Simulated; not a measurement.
Reaction (substitution at a C–S bond): `CS[Si]O[SiH3]` + `[CH3][SnH]([OH])[OH]` → `C[O][SnH]([CH3])[OH]` + `[SiH3]O[Si]S`

Program: an electronic-structure code. Geometries: PBE0-D4/def2-TZVP. ΔE: electronic, gas phase. CBS: MP2 limit from def2 TZ/QZ plus the TZ coupled-cluster correction, frozen cores. This one scheme is used for every species. DFT in def2-TZVPP. B3LYP here is the variant with VWN-RPA as its local correlation; programs differ in this. def2 core potentials past Kr. For Sn outer-core shells are correlated without core-valence functions, which leaves a few kJ/mol of doubt a bond. Each species was taken in one conformer, which may not be the lowest.

`CS[Si]O[SiH3]`:

```xyz
11

C    -0.480   -0.064   -2.182
S     0.665   -1.450   -1.956
Si    1.229   -1.534    0.106
O     0.384   -0.262    0.742
Si    0.139    0.498    2.182
H    -0.662    0.434   -1.232
H    -1.416   -0.448   -2.585
H    -0.042    0.639   -2.890
H     0.584    1.907    2.056
H     0.908   -0.176    3.261
H    -1.309    0.457    2.499
```

`[CH3][SnH]([OH])[OH]`:

Cartesian coordinates in Å:
```
C -1.403 0.258 -0.705
Sn 0.194 -0.272 0.584
O 1.246 1.298 1.132
O 1.362 -1.368 -0.558
H -2.077 -0.589 -0.833
H -0.990 0.533 -1.676
H -1.954 1.101 -0.290
H -0.129 -1.053 2.064
H 1.606 1.789 0.390
H 2.143 -1.696 -0.108
```

`C[O][SnH]([CH3])[OH]`:

```xyz
13

C    -0.550   -1.910   -1.190
O    -0.812   -0.972   -0.181
Sn    0.136    0.748   -0.090
C     1.135    0.943    1.765
O    -1.295    2.090   -0.029
H    -1.457   -2.496   -1.374
H     0.246   -2.608   -0.899
H    -0.256   -1.451   -2.145
H     1.018    0.873   -1.555
H     2.080    0.402    1.754
H     1.319    1.999    1.966
H     0.490    0.535    2.543
H    -2.054    1.847   -0.565
```

`[SiH3]O[Si]S`:

Cartesian coordinates in Å:
```
Si 0.522 -0.633 1.180
O 0.041 0.086 -0.224
Si 0.617 0.563 -1.693
S -1.183 1.384 -2.558
H -0.271 -1.871 1.371
H 1.968 -0.967 1.117
H 0.272 0.306 2.300
H -1.965 1.131 -1.494
```

```
             level  ΔE (kJ/mol)  difference from CCSD(T)/CBS
            PBE-D4         55.8                          1.6
         r2SCAN-D4         54.3                          0.1
           PBE0-D4         54.5                          0.3
          B3LYP-D4         50.4                         -3.8
           ωB97X-V         48.5                         -5.7
           ωB97M-V         51.2                         -3.0
            B2PLYP         50.7                         -3.5
               PBE         53.8                         -0.4
            r2SCAN         53.8                         -0.4
              PBE0         52.7                         -1.5
             B3LYP         47.1                         -7.1
     HF/def2-TZVPP         37.6                        -16.6
    MP2/def2-TZVPP         57.5                          3.3
SCS-MP2/def2-TZVPP         51.6                         -2.6
   CCSD/def2-TZVPP         47.4                         -6.8
CCSD(T)/def2-TZVPP         50.2                         -4.0
     HF/def2-QZVPP         37.4                        -16.8
    MP2/def2-QZVPP         59.7                          5.5
SCS-MP2/def2-QZVPP         54.0                         -0.2
      HF/CBS(def2)         37.4                        -16.8
     MP2/CBS(def2)         61.5                          7.3
    CCSD/CBS(def2)         51.5                         -2.7
       CCSD(T)/CBS         54.2                            0
```

Largest T1 diagnostic among the species: 0.015.

In def2-TZVPP, CCSD(T) changes the Hartree–Fock value by +12.5 kJ/mol (the triples alone add +2.8 kJ/mol) and MP2 changes it by +19.9 kJ/mol. The D4 term adds +3.3 kJ/mol with B3LYP and +1.8 kJ/mol with PBE0; it sums over pairs of atoms, weighted by their polarisabilities, and B3LYP, whose exchange is more repulsive, gets the larger term.

CCSD(T)/CBS has its own doubt, a few kJ/mol and more with outer-core shells, so smaller differences from it don't rank the levels.

Wall-clock times of runs on species here (8 to 13 atoms): PBE-D4/def2-TZVPP single point (4 runs), 1.8 to 39 s each on 2 to 4 threads, plus one NVIDIA H100 GPU for one of the runs; r2SCAN-D4/def2-TZVPP single point (4 runs), 3.4 to 29 s each on 2 to 4 threads, plus one NVIDIA H100 GPU for one of the runs; wB97X-V/def2-TZVPP single point (4 runs), 6 to 28 s each on 2 to 4 threads, plus one NVIDIA H100 GPU for one of the runs; wB97M-V/def2-TZVPP single point (4 runs), 8.5 to 18 s each on 2 to 4 threads, plus one NVIDIA H100 GPU for one of the runs; CCSD(T)/def2-TZVPP single point (4 runs), 1.8 s to 2.4 min each on 2 to 4 threads, plus one NVIDIA H100 GPU for 2 of the runs; PBE0-D4/def2-TZVP vibrational analysis (3 runs), 1.7 to 2.2 min each on 2 to 4 threads. They ran on AMD EPYC 7R13 or Intel Xeon Platinum 8488C (where recorded). Some hosts and some GPUs were shared, so the times are rough. The program was a development build.
